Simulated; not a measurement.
Program: an electronic-structure code.

Input file:

```yaml
crystal:
  periodic: [false, false, false]
  atoms:
    - { symbol: C, position_ang: [-1.0192, 0.4304, 1.1585] }
    - { symbol: C, position_ang: [-0.223, 0.1385, 0.156] }
    - { symbol: Si, position_ang: [0.8697, -1.3343, 0.229] }
    - { symbol: C, position_ang: [-0.0207, 0.9419, -1.1213] }
    - { symbol: F, position_ang: [-0.9388, 1.994, -1.1407] }
    - { symbol: H, position_ang: [-1.71, 1.3652, 1.058] }
    - { symbol: H, position_ang: [-1.128, -0.0956, 2.0701] }
    - { symbol: H, position_ang: [0.6352, -2.2285, -0.8949] }
    - { symbol: H, position_ang: [0.7206, -2.0391, 1.5701] }
    - { symbol: H, position_ang: [2.3128, -0.8841, 0.1455] }
    - { symbol: H, position_ang: [-0.3593, 0.3214, -1.9696] }
    - { symbol: H, position_ang: [0.9376, 1.335, -1.2268] }
basis:
  gaussian: { orbitals: cc-pVDZ }
hamiltonian:
  xc: r2scan
  dispersion: d4
neb:
  order_check: false
  images: 5
  f_tol: 0.05
  max_iterations: 8
  final_atoms:
    - { symbol: C, position_ang: [-1.0192, 0.4304, 1.1585] }
    - { symbol: C, position_ang: [-0.223, 0.1385, 0.156] }
    - { symbol: Si, position_ang: [0.8697, -1.3343, 0.229] }
    - { symbol: C, position_ang: [-0.0207, 0.9419, -1.1213] }
    - { symbol: F, position_ang: [-0.9388, 1.994, -1.1407] }
    - { symbol: H, position_ang: [-1.71, 1.3652, 1.058] }
    - { symbol: H, position_ang: [-1.128, -0.0956, 2.0701] }
    - { symbol: H, position_ang: [0.6352, -2.2285, -0.8949] }
    - { symbol: H, position_ang: [0.7206, -2.0391, 1.5701] }
    - { symbol: H, position_ang: [2.3128, -0.8841, 0.1455] }
    - { symbol: H, position_ang: [-1.18637, 0.58366, -0.09271] }
    - { symbol: H, position_ang: [0.9376, 1.335, -1.2268] }
  initial_path: idpp
  relax_end_points: true
```

Run as:

```bash
$ dft run input.yaml --threads 2 --pin off --max-ram 3072MiB --backend cpu --events-out ev --progress --plain --runs-dir out
```

Problem. What happens when this is run?

Solution. The input was rejected before any iteration.

```
Error: invalid value for `basis.gaussian`: such a run doesn't read neb.relax_end_points; remove what it names
```

Time and hardware: the r2SCAN-D4/cc-pVDZ path search behind this (12 atoms in its input) lasted 0.03 s of wall time on 2 threads of Arm Neoverse V1. The host was shared with other jobs. The program was a development build.
